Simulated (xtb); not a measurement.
xtb input (GFN2-xTB):

```bash
xtb mol.xyz --gfn 2 --sp --chrg -1 --uhf 0
```
mol.xyz:
```
3

Sn     0.97292694    -0.33806590    -0.03775377
O      1.37490175     0.14835245    -1.79562853
Br    -1.70415889     0.44904215     0.46436333
```

Output:

```
           -------------------------------------------------
          |                Calculation Setup                |
           -------------------------------------------------

           -------------------------------------------------
          |                 G F N 2 - x T B                 |
           -------------------------------------------------

        Reference                      10.1021/acs.jctc.8b01176
      * Hamiltonian:
        H0-scaling (s, p, d)           1.850000    2.230000    2.230000
        zeta-weighting                 0.500000
      * Dispersion:
        s8                             2.700000
        a1                             0.520000
        a2                             5.000000
        s9                             5.000000
      * Repulsion:
        kExp                           1.500000    1.000000
        rExp                           1.000000
      * Coulomb:
        alpha                          2.000000
        third order                    shell-resolved
        anisotropic                    true
        a3                             3.000000
        a5                             4.000000
        cn-shift                       1.200000
        cn-exp                         4.000000
        max-rad                        5.000000

          ...................................................
          :                      SETUP                      :
          :.................................................:
          :  # basis functions                  24          :
          :  # atomic orbitals                  22          :
          :  # shells                            8          :
          :  # electrons                        18          :
          :  max. iterations                   250          :
          :  Hamiltonian                  GFN2-xTB          :
          :  restarted?                      false          :
          :  GBSA solvation                  false          :
          :  PC potential                    false          :
          :  electronic temp.          300.0000000     K    :
          :  accuracy                    1.0000000          :
          :  -> integral cutoff          0.2500000E+02      :
          :  -> integral neglect         0.1000000E-07      :
          :  -> SCF convergence          0.1000000E-05 Eh   :
          :  -> wf. convergence          0.1000000E-03 e    :
          :  Broyden damping             0.4000000          :
          :  net charge                         -1          :
          :  unpaired electrons                  0          :
          ...................................................

 iter      E             dE          RMSdq      gap      omega  full diag
   1    -10.1440872 -0.101441E+02  0.376E+01    1.14       0.0  T
   2    -10.1684673 -0.243802E-01  0.326E+01    6.05       1.0  T
   3    -10.5693160 -0.400849E+00  0.201E+01    3.54       1.0  T
   4    -10.5623927  0.692335E-02  0.298E+01    3.41       1.0  T
   5    -10.4672816  0.951111E-01  0.140E+01    2.76       1.0  T
   6    -10.5680159 -0.100734E+00  0.276E+00    3.87       1.0  T
   7    -10.5757101 -0.769417E-02  0.791E-01    3.66       1.0  T
   8    -10.5756903  0.198086E-04  0.111E+00    3.69       1.0  T
   9    -10.5762669 -0.576591E-03  0.285E-01    3.64       1.0  T
  10    -10.5763316 -0.647374E-04  0.123E-01    3.62       1.0  T
  11    -10.5763319 -0.248692E-06  0.292E-02    3.62       2.0  T
  12    -10.5763326 -0.729358E-06  0.573E-03    3.62      10.1  T
  13    -10.5763326 -0.636842E-08  0.305E-03    3.62      18.9  T
  14    -10.5763326 -0.277996E-08  0.218E-03    3.62      26.5  T
  15    -10.5763326 -0.271527E-08  0.372E-04    3.62     155.1  T
  16    -10.5763326  0.190074E-09  0.454E-04    3.62     127.1  T

   *** convergence criteria satisfied after 16 iterations ***

         #    Occupation            Energy/Eh            Energy/eV
      -------------------------------------------------------------
         1        2.0000           -0.6231016             -16.9555
       ...           ...                  ...                  ...
         3        2.0000           -0.3875170             -10.5449
         4        2.0000           -0.2194735              -5.9722
         5        2.0000           -0.2030274              -5.5247
         6        2.0000           -0.2024341              -5.5085
         7        2.0000           -0.1958242              -5.3286
         8        2.0000           -0.1877476              -5.1089
         9        2.0000           -0.1779879              -4.8433 (HOMO)
        10                         -0.0450110              -1.2248 (LUMO)
        11                          0.0075489               0.2054
        12                          0.0865156               2.3542
        13                          0.1103281               3.0022
        14                          0.1491424               4.0584
       ...                                ...                  ...
        22                          0.6172351              16.7958
      -------------------------------------------------------------
                  HL-Gap            0.1329770 Eh            3.6185 eV
             Fermi-level           -0.1114994 Eh           -3.0341 eV

 SCC (total)                   0 d,  0 h,  0 min,  0.005 sec
 SCC setup                      ...        0 min,  0.000 sec (  3.618%)
 Dispersion                     ...        0 min,  0.000 sec (  0.891%)
 classical contributions        ...        0 min,  0.000 sec (  0.493%)
 integral evaluation            ...        0 min,  0.001 sec ( 14.519%)
 iterations                     ...        0 min,  0.003 sec ( 61.389%)
 molecular gradient             ...        0 min,  0.001 sec ( 17.122%)
 printout                       ...        0 min,  0.000 sec (  1.713%)

         :::::::::::::::::::::::::::::::::::::::::::::::::::::
         ::                     SUMMARY                     ::
         :::::::::::::::::::::::::::::::::::::::::::::::::::::
         :: total energy             -10.572273675232 Eh    ::
         :: gradient norm              0.013586791662 Eh/a0 ::
         :: HOMO-LUMO gap              3.618487232641 eV    ::
         ::.................................................::
         :: SCC energy               -10.576332573780 Eh    ::
         :: -> isotropic ES            0.177012991907 Eh    ::
         :: -> anisotropic ES          0.008580405011 Eh    ::
         :: -> anisotropic XC         -0.010958847785 Eh    ::
         :: -> dispersion             -0.002176083929 Eh    ::
         :: repulsion energy           0.004058898547 Eh    ::
         :: add. restraining           0.000000000000 Eh    ::
         :: total charge              -1.000000000000 e     ::
         :::::::::::::::::::::::::::::::::::::::::::::::::::::

           -------------------------------------------------
          |                Property Printout                |
           -------------------------------------------------

    * Orbital Energies and Occupations

         #    Occupation            Energy/Eh            Energy/eV
      -------------------------------------------------------------
         1        2.0000           -0.6231016             -16.9555
         2        2.0000           -0.5901123             -16.0578
         3        2.0000           -0.3875170             -10.5449
         4        2.0000           -0.2194735              -5.9722
         5        2.0000           -0.2030274              -5.5247
         6        2.0000           -0.2024341              -5.5085
         7        2.0000           -0.1958242              -5.3286
         8        2.0000           -0.1877476              -5.1089
Note: The following floating-point exceptions are signalling: IEEE_DENORMAL
normal termination of xtb
         9        2.0000           -0.1779879              -4.8433 (HOMO)
        10                         -0.0450110              -1.2248 (LUMO)
        11                          0.0075489               0.2054
        12                          0.0865156               2.3542
        13                          0.1103281               3.0022
        14                          0.1491424               4.0584
        15                          0.1609039               4.3784
        16                          0.2567375               6.9862
        17                          0.2804971               7.6327
        18                          0.2809433               7.6449
        19                          0.2987984               8.1307
        20                          0.3055831               8.3153
       ...                                ...                  ...
        22                          0.6172351              16.7958
      -------------------------------------------------------------
                  HL-Gap            0.1329770 Eh            3.6185 eV
             Fermi-level           -0.1114994 Eh           -3.0341 eV

     #   Z          covCN         q      C6AA      α(0)
     1  50 Sn       1.522     0.296   459.232    46.208
     2   8 O        0.777    -0.652    27.479     7.026
     3  35 Br       0.746    -0.644   203.072    22.974

 Mol. C6AA /au·bohr⁶  :       1634.702621
 Mol. C8AA /au·bohr⁸  :     139414.470921
 Mol. α(0) /au        :         76.208173

Wiberg/Mayer (AO) data.
largest (>0.10) Wiberg bond orders for each atom

 ---------------------------------------------------------------------------
     #   Z sym  total        # sym  WBO       # sym  WBO       # sym  WBO
 ---------------------------------------------------------------------------
     1  50 Sn   2.665 --     2 O    2.054     3 Br   0.612
     2   8 O    2.091 --     1 Sn   2.054
     3  35 Br   0.649 --     1 Sn   0.612
 ---------------------------------------------------------------------------

Topologies differ in total number of bonds
Writing topology from bond orders to xtbtopo.mol

molecular dipole:
                 x           y           z       tot (Debye)
 q only:        0.922      -0.918       1.626
   full:        1.728      -1.314       1.920       7.366
molecular quadrupole (traceless):
                xx          xy          yy          xz          yz          zz
 q only:       -5.880       1.405       8.644      11.291       0.231      -2.764
  q+dip:      -10.058       2.181      11.845      16.437      -0.871      -1.788
   full:       -9.011       2.476      14.277      17.808       1.043      -5.266

           -------------------------------------------------
          | TOTAL ENERGY              -10.572273675232 Eh   |
          | GRADIENT NORM               0.013586791662 Eh/α |
          | HOMO-LUMO GAP               3.618487232641 eV   |
           -------------------------------------------------

------------------------------------------------------------------------
------------------------------------------------------------------------
 total:
 SCF:
```
